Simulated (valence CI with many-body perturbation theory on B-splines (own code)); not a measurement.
Which ion has this spectrum?

A relativistic CI+MBPT calculation for an atom or ion with 14 electrons gives these levels (× 10³ cm⁻¹):

| J | Parity | E | g |
| --- | --- | --- | --- |
| 0 | even | 0.00 |  |
| 1 | even | 19549 | 1.47 |
| 2 | even | 19651 | 1.13 |
| 2 | odd | 22124 | 1.45 |
| 1 | odd | 22390 | 1.02 |
| 2 | odd | 22421 | 0.75 |
| 1 | odd | 23150 | 0.91 |
| 1 | even | 25068 | 0.46 |
| 2 | even | 25174 | 1.08 |
| 2 | odd | 26414 | 1.26 |
| 3 | odd | 26452 | 1.08 |
| 3 | even | 29001 | 1.31 |
| 2 | even | 29203 | 1.03 |
| 2 | even | 39331 | 1.30 |

The energies are calculated, and their last digits are not significant.

**Question.** Which is it?
A. Bh93+
B. Db91+
C. Hs94+
D. Sg92+

**Answer.** C. Hs94+, ground level (3s^2 3p1/2^2) J=0.

The calculation behind this took 2.4 min (wall time) on one thread of Arm Neoverse V1. The host was shared with other jobs, which can slow a run.
